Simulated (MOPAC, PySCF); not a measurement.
Positional isomers: quinoline silyl. Gas-phase values, no solvent. Strings in code marks are SMILES.

Quantity: electronic energy of isomers of C9H9NSi relative to `[SiH3]c1cccc2cccnc12`, in kcal/mol. Semi-empirical values (MOPAC) are differences of heats of formation.

Level 1: B3LYP/6-311+G** // PBE-D3(BJ)/def2-SVP (PySCF)
Level 2: frozen-core MP2/6-31G* // PBE-D3(BJ)/def2-SVP (PySCF)
Level 3: PM3 // PBE-D3(BJ)/def2-SVP (MOPAC)
Level 4: PM7 // PBE-D3(BJ)/def2-SVP (MOPAC)

```
species                 level 1  level 2  level 3  level 4
----------------------  -------  -------  -------  -------
`[SiH3]c1ccc2ccccc2n1`     2.65     4.56    -1.67    -0.86
`[SiH3]c1ccc2cccnc2c1`     1.83     3.48    -1.15     2.99
`[SiH3]c1cccc2ncccc12`     2.57     3.45    -0.43     5.24
`[SiH3]c1ccnc2ccccc12`     2.76     3.86    -0.51     5.04
`[SiH3]c1cnc2ccccc2c1`     1.40     3.31    -1.81     2.29
```
